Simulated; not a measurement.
The multiplicity was assumed; other spin states weren't computed. The geometry has D3d symmetry (within 0.05 Å) and had no frequency check at the DFT level, so a distortion to lower symmetry isn't ruled out.

Species: Mg6O6 cluster started as a hexagonal prism (charge 0, multiplicity 1).

These are B3LYP-D3(BJ)/def2-SVP values and carry that method's errors. No frequencies were computed at this level.

Input:
```yaml
crystal:
  periodic: [false, false, false]
  atoms:
    - { symbol: Mg, position_ang: [1.786958, -0.002336, 0.968596] }
    - { symbol: O, position_ang: [0.937272, 1.617974, 1.053782] }
    - { symbol: Mg, position_ang: [-0.891318, 1.546373, 0.971374] }
    - { symbol: O, position_ang: [-1.870524, 0.000195, 1.053423] }
    - { symbol: Mg, position_ang: [-0.893813, -1.547228, 0.968294] }
    - { symbol: O, position_ang: [0.934723, -1.621651, 1.049892] }
    - { symbol: O, position_ang: [1.870124, -0.000137, -1.053796] }
    - { symbol: Mg, position_ang: [0.893904, 1.547231, -0.968469] }
    - { symbol: O, position_ang: [-0.934605, 1.62179, -1.049654] }
    - { symbol: Mg, position_ang: [-1.787114, 0.002341, -0.968387] }
    - { symbol: O, position_ang: [-0.937165, -1.618125, -1.053449] }
    - { symbol: Mg, position_ang: [0.891459, -1.546328, -0.971506] }
basis:
  gaussian: { orbitals: def2-svp }
hamiltonian:
  xc: b3lyp
  dispersion: d3bj
relax:
  max_steps: 150
```

Output:

```
Functional definition: B3LYP
1746 factors; integrals over basis functions are off by at most 7.4e-5 eV
mean field evaluation 1: about -44902.7150 eV, gradient 1.5e2 eV
mean field evaluation 2: about -44434.3519 eV, gradient 4.1e2 eV
mean field evaluation 4: about -44946.0116 eV, gradient 1.7e1 eV
mean field evaluation 8: about -44946.5907 eV, gradient 4.1e-1 eV
mean field evaluation 16: about -44946.9632 eV, gradient 8.2e-4 eV
mean field -44946.96323424 eV, -1651.7704327124 hartree, gradient 4.4e-5 eV, S^2 0.000000; 0 other end points of the search recorded, 0 dependent functions left out
reference -44946.96353908 eV, -1651.7704439150 hartree; 60, 60 occupied and 132, 132 virtual orbitals, 1746 factors
relax step   1: F+E_penalty+E_count = -44948.40597132 eV  Δ(F+E_penalty+E_count) = +0.000e0 eV  max|allowed force component| = 1.325e0 eV/Å  Δτ_max = 0.0000 Å  (29 SCF iters, accepted)
these checks for a lower state are left out or cut short: starts, cluster_reference, orbital_swaps, neighbouring_geometries, increment
1746 factors; integrals over basis functions are off by at most 8.0e-5 eV
mean field -44947.33457387 eV, -1651.7840791921 hartree, gradient 2.4e-5 eV, S^2 0.000000; 0 other end points of the search recorded, 0 dependent functions left out
reference -44947.33487897 eV, -1651.7840904044 hartree; 60, 60 occupied and 132, 132 virtual orbitals, 1746 factors
relax step   2: F+E_penalty+E_count = -44948.75737246 eV  Δ(F+E_penalty+E_count) = -3.514e-1 eV  max|allowed force component| = 7.812e-1 eV/Å  Δτ_max = 0.0365 Å  (31 SCF iters, accepted)
these checks for a lower state are left out or cut short: starts, cluster_reference, orbital_swaps, neighbouring_geometries, increment
1746 factors; integrals over basis functions are off by at most 9.0e-5 eV
mean field evaluation 32: about -44947.5226 eV, gradient 2.5e-5 eV
mean field -44947.52258924 eV, -1651.7909886294 hartree, gradient 3.0e-5 eV, S^2 0.000000; 0 other end points of the search recorded, 0 dependent functions left out
reference -44947.52289309 eV, -1651.7909997957 hartree; 60, 60 occupied and 132, 132 virtual orbitals, 1746 factors
relax step   3: F+E_penalty+E_count = -44948.90907370 eV  Δ(F+E_penalty+E_count) = -1.517e-1 eV  max|allowed force component| = 2.775e-1 eV/Å  Δτ_max = 0.0772 Å  (30 SCF iters, accepted)
these checks for a lower state are left out or cut short: starts, cluster_reference, orbital_swaps, neighbouring_geometries, increment
1746 factors; integrals over basis functions are off by at most 8.8e-5 eV
mean field -44947.56895492 eV, -1651.7926925368 hartree, gradient 2.8e-5 eV, S^2 0.000000; 0 other end points of the search recorded, 0 dependent functions left out
reference -44947.56926105 eV, -1651.7927037868 hartree; 60, 60 occupied and 132, 132 virtual orbitals, 1746 factors
relax step   4: F+E_penalty+E_count = -44948.96188589 eV  Δ(F+E_penalty+E_count) = -5.281e-2 eV  max|allowed force component| = 2.256e-2 eV/Å  Δτ_max = 0.0332 Å  (31 SCF iters, accepted)
these checks for a lower state are left out or cut short: starts, cluster_reference, orbital_swaps, neighbouring_geometries, increment
1746 factors; integrals over basis functions are off by at most 8.8e-5 eV
mean field -44947.56869800 eV, -1651.7926830952 hartree, gradient 2.4e-5 eV, S^2 0.000000; 0 other end points of the search recorded, 0 dependent functions left out
reference -44947.56900437 eV, -1651.7926943539 hartree; 60, 60 occupied and 132, 132 virtual orbitals, 1746 factors
relax step   5: F+E_penalty+E_count = -44948.96204903 eV  Δ(F+E_penalty+E_count) = -1.631e-4 eV  max|allowed force component| = 2.828e-3 eV/Å  Δτ_max = 0.0017 Å  (33 SCF iters, accepted)
1746 factors; integrals over basis functions are off by at most 8.8e-5 eV
mean field evaluation 64: about -44947.5687 eV, gradient 1.1e-1 eV
mean field -44947.56869800 eV, -1651.7926830952 hartree, gradient 2.4e-5 eV, S^2 0.000000; 1 other end points of the search recorded, 0 dependent functions left out
reference -44947.56900437 eV, -1651.7926943539 hartree; 60, 60 occupied and 132, 132 virtual orbitals, 1746 factors
Total energy: -44948.96235539 eV, -1651.8438990596 hartree
Atom 0 at     1.854813    -0.002449     0.964161 Å, force    -0.001626    -0.000013    -0.000375 eV/Å
Atom 1 at     0.984153     1.699408     1.041117 Å, force     0.000991     0.001667     0.002814 eV/Å
Atom 2 at    -0.925253     1.605200     0.967541 Å, force     0.000802    -0.001403    -0.000371 eV/Å
Atom 3 at    -1.964115     0.000345     1.040960 Å, force    -0.001876     0.000001     0.002812 eV/Å
Atom 4 at    -0.927661    -1.605901     0.964016 Å, force     0.000812     0.001386    -0.000388 eV/Å
Atom 5 at     0.981602    -1.703165     1.037378 Å, force     0.000970    -0.001637     0.002824 eV/Å
Atom 6 at     1.964105    -0.000328    -1.040945 Å, force     0.001844    -0.000003    -0.002789 eV/Å
Atom 7 at     0.927643     1.605913    -0.964000 Å, force    -0.000812    -0.001364     0.000393 eV/Å
Atom 8 at    -0.981621     1.703186    -1.037362 Å, force    -0.000957     0.001603    -0.002828 eV/Å
Atom 9 at    -1.854828     0.002465    -0.964142 Å, force     0.001630     0.000012     0.000353 eV/Å
Atom 10 at    -0.984172    -1.699396    -1.041100 Å, force    -0.000975    -0.001632    -0.002819 eV/Å
Atom 11 at     0.925235    -1.605179    -0.967524 Å, force    -0.000803     0.001382     0.000373 eV/Å
Dipole moment:    -0.000002    -0.000000     0.000006 e Å
```

Cost: around 3 core-minutes (rough).
